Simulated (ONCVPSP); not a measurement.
**Al (Z = 13): ONCV pseudisation with PBE, scalar-relativistic reference atom.**

The input file (ONCVPSP 4.0.1):

```
# ATOM AND REFERENCE CONFIGURATION
# atsym  z   nc   nv     iexc    psfile
  Al 13.00    3    2        4      upf
#
#   n    l    f
    1    0    2.00
    2    0    2.00
    2    1    6.00
    3    0    2.00
    3    1    1.00
#
# PSEUDOPOTENTIAL AND OPTIMIZATION
# lmax
    1
#
#   l,   rc,      ep,       ncon, nbas, qcut
    0    2.00    0.00    4    8    3.60
    1    2.40    0.00    3    6    3.50
#
# LOCAL POTENTIAL
# lloc, lpopt,  rc(5),   dvloc0
    4    5    1.55    0.00
#
# VANDERBILT-KLEINMAN-BYLANDER PROJECTORs
# l, nproj, debl
    0    2    3.40
    1    3    0.90
#
# MODEL CORE CHARGE
# icmod, fcfact, rcfact
    1    0.45    0.00
#
# LOG DERIVATIVE ANALYSIS
# epsh1, epsh2, depsh
   -2.00    5.00    0.02
#
# OUTPUT GRID
# rlmax, drl
    6.00    0.01
#
# TEST CONFIGURATIONS
# ncnf
    4
# nvcnf
#   n    l    f
    2
    3    0    2.00
    3    1    0.00
#
    2
    3    0    1.00
    3    1    0.00
#
    2
    3    0    2.00
    3    1    0.50
#
    2
    3    0    0.00
    3    1    3.00
#
```

Command:

```bash
oncvpsp.x < Al.dat > Al.out
```

The program printed (shortened: citation, most of the input echo, consistency checks and plot data are left out):

```
ONCVPSP  (Optimized Norm-Conservinng Vanderbilt PSeudopotential)
scalar-relativistic version 4.0.1

#   n    l    f        energy (Ha)
    1    0    2.00    -5.5533531E+01
    2    0    2.00    -3.9749958E+00
    2    1    6.00    -2.5593353E+00
    3    0    2.00    -2.8491419E-01
    3    1    1.00    -9.9667823E-02

Reference configufation results
  iterations    25
  all-electron total energy (Ha)   -2.42684666D+02

Begin loop to  construct optimized pseudo wave functions
and semi-local pseudopoentials for all angular momenta

   Wellstate for l =  0  n =  5
     eigenvalue =   3.1151
     asymptotic potential =   3.6151
     half-point radius =  3.2754

Calculating optimized projector #   1

 for l=   0

    Fraction of norm inside rc  0.326459
    Optimizing pswf for qcut=   3.61 a_B^-1,  ecut=   6.51 Ha
    Residual kinetic energy error=  2.58D-04 Ha

    Energy error per electron        Cutoff
         Ha          eV             Ha
         0.01000     0.27211        3.33
         0.00100     0.02721        5.36
         0.00010     0.00272       10.61
         0.00001     0.00027       37.35

Calculating optimized projector #   2

 for l=   0

    Fraction of norm inside rc  0.152197
    Optimizing pswf for qcut=   3.61 a_B^-1,  ecut=   6.51 Ha
    Residual kinetic energy error=  6.13D-02 Ha

    Energy error per electron        Cutoff
         Ha          eV             Ha
         0.01000     0.27211        9.97
         0.00100     0.02721       30.56
         0.00010     0.00272       54.23
         0.00001     0.00027       61.33

   Wellstate for l =  1  n =  4
     eigenvalue =   0.8003
     asymptotic potential =   1.3003
     half-point radius =  4.2091

   Wellstate for l =  1  n =  5
     eigenvalue =   1.7003
     asymptotic potential =   2.2003
     half-point radius =  4.6050

Calculating optimized projector #   1

 for l=   1

    Fraction of norm inside rc  0.265760
    Optimizing pswf for qcut=   3.50 a_B^-1,  ecut=   6.13 Ha
    Residual kinetic energy error=  1.17D-05 Ha

    Energy error per electron        Cutoff
         Ha          eV             Ha
         0.01000     0.27211        1.26
         0.00100     0.02721        2.00
         0.00010     0.00272        2.96
         0.00001     0.00027        6.67

Calculating optimized projector #   2

 for l=   1

    Fraction of norm inside rc  0.298580
    Optimizing pswf for qcut=   3.50 a_B^-1,  ecut=   6.13 Ha
    Residual kinetic energy error=  3.11D-05 Ha

    Energy error per electron        Cutoff
         Ha          eV             Ha
         0.01000     0.27211        2.45
         0.00100     0.02721        3.41
         0.00010     0.00272        5.43
         0.00001     0.00027       11.15

Calculating optimized projector #   3

 for l=   1

    Fraction of norm inside rc  0.167672
    Optimizing pswf for qcut=   3.50 a_B^-1,  ecut=   6.13 Ha
    Residual kinetic energy error=  5.22D-04 Ha

    Energy error per electron        Cutoff
         Ha          eV             Ha
         0.01000     0.27211        3.69
         0.00100     0.02721        5.47
         0.00010     0.00272       19.41
         0.00001     0.00027       37.05

Construct Vanderbilt / Kleinmman-Bylander projectors

B matrix Hermiticity error, ll=   0
   1   2   -1.2067E-04

  Orthonormal projector coefficients  7.1882E+00  9.4566E-01

B matrix Hermiticity error, ll=   1
   1   2    2.5547E-05
   1   3   -4.1570E-05
   2   3    3.6275E-05

  Orthonormal projector coefficients  3.7866E+00  1.5127E+00  1.5078E-01

Model core correction analysis
  based on d2Exc/dn_idn_j

d2excae - all-electron derivatives

   -2.302403D-02   -1.109795D-02
   -1.253507D-02   -6.257800D-03

d2excps - pseudofunction derivatives with no core correction

   -2.630771D-02   -1.228985D-02
   -1.372969D-02   -6.558907D-03

rms 2nd derivative error    1.852091E-03

Polynomial model core charge

d2excps - pseudofunction derivatives with core correction

   -2.395599D-02   -1.152314D-02
   -1.296037D-02   -6.408050D-03

rms 2nd derivative error    5.596395E-04

Pseudoatom total energy   -1.961076

Diagnostic tests using Vanderbilt-Kleinman-Bylander pseudopotentials
  1 or more projectors used as specified by nproj input data

   l    rcore       rmatch      e in        delta e   norm test  slope test

   0   2.0089061   2.0699009  -0.2849142  -0.0000009   1.0000104   0.9998815
   0   2.0089061   2.0699009   3.1150858   0.0000445   1.0002665   1.0002665

   1   2.4038040   2.4767887  -0.0996678   0.0000031   1.0000164   0.9997919
   1   2.4038040   2.4767887   0.8003322   0.0000066   1.0000914   1.0000914
   1   2.4038040   2.4767887   1.7003322   0.0000420   1.0000411   1.0000411

 Testing for bound ghosts
   n   l    E NL Schr. Eq   E Basis Diag.   E Cutoff

   1   0       -0.284915       -0.278997     64.54

   2   1       -0.099665       -0.090041     38.16

 Testing for highly-localized positive-energy ghosts
       l    <radius>/rc     E Basis Diag.   E Cutoff

       0        0.517760        3.996163     64.54  WARNING - GHOST(+)

Test configuration 0

   n   l     f        eae           eps        diff
   1   0  2.0000  -55.53353116
   2   0  2.0000   -3.97499583
   2   1  6.0000   -2.55933530
   3   0  2.0000   -0.28491419   -0.28491506   -8.71D-07
   3   1  1.0000   -0.09966782   -0.09966469    3.14D-06

    Total energies and differences
      AE_ref= -2.42684666D+02  AE_tst= -2.42684666D+02  dif=  0.00D+00
      PS_ref= -1.96107556D+00  PS_tst= -1.96107556D+00  dif= -1.11D-15
      PSP excitation error=  1.11D-15

Test configuration 1

   n   l     f        eae           eps        diff
   1   0  2.0000  -55.84548693
   2   0  2.0000   -4.28139008
   2   1  6.0000   -2.86614977
   3   0  2.0000   -0.54427607   -0.54412257    1.53D-04

    Total energies and differences
      AE_ref= -2.42684666D+02  AE_tst= -2.42472946D+02  dif=  2.12D-01
      PS_ref= -1.96107556D+00  PS_tst= -1.74937058D+00  dif=  2.12D-01
      PSP excitation error=  1.58D-05

Test configuration 2

   n   l     f        eae           eps        diff
   1   0  2.0000  -56.31071886
   2   0  2.0000   -4.73212529
   2   1  6.0000   -3.31704612
   3   0  1.0000   -0.87271849   -0.87168503    1.03D-03

    Total energies and differences
      AE_ref= -2.42684666D+02  AE_tst= -2.41766424D+02  dif=  9.18D-01
      PS_ref= -1.96107556D+00  PS_tst= -1.04333440D+00  dif=  9.18D-01
      PSP excitation error=  5.01D-04

Test configuration 3

   n   l     f        eae           eps        diff
   1   0  2.0000  -55.67649395
   2   0  2.0000   -4.11605573
   2   1  6.0000   -2.70055887
   3   0  2.0000   -0.40769662   -0.40765294    4.37D-05
   3   1  0.5000   -0.20951108   -0.20949514    1.59D-05

    Total energies and differences
      AE_ref= -2.42684666D+02  AE_tst= -2.42608023D+02  dif=  7.66D-02
      PS_ref= -1.96107556D+00  PS_tst= -1.88443234D+00  dif=  7.66D-02
      PSP excitation error=  5.34D-07

Test configuration 4

   n   l     f        eae           eps        diff
   1   0  2.0000  -55.66548563
   2   0  2.0000   -4.10332653
   2   1  6.0000   -2.68678929
   3   1  3.0000   -0.14302397   -0.14291749    1.06D-04

    Total energies and differences
      AE_ref= -2.42684666D+02  AE_tst= -2.42300613D+02  dif=  3.84D-01
      PS_ref= -1.96107556D+00  PS_tst= -1.57707016D+00  dif=  3.84D-01
      PSP excitation error=  4.84D-05
```

The run took about 3.6 s on one core of a shared server CPU.
